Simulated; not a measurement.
CH4GeOSi, SMILES `O=[CH][Ge][SiH3]` (charge 0, multiplicity 1).

Z-matrix (Å, degrees):
```
Si
H 1 1.4890
H 1 1.4891 2 108.46
H 1 1.4949 2 107.32 3 116.76
Ge 1 2.4637 2 111.91 4 116.15
C 5 1.9709 1 89.09 2 146.33
O 6 1.2225 5 92.82 1 -95.02
H 6 1.1062 7 120.96 5 178.10
```
Charge 0, multiplicity 1.

Give the natural occupations of the active orbitals, the CASSCF energy and the corrected energy for frozen-core SC-NEVPT2@CASSCF(2e,2o)/cc-pVTZ // PBE0-D3(BJ)/def2-TZVP.


```
Property                     Value
-------------------  -------------
natural occupations     1.93, 0.07
CASSCF energy        -2479.4144 Ha
corrected energy     -2480.0679 Ha
```
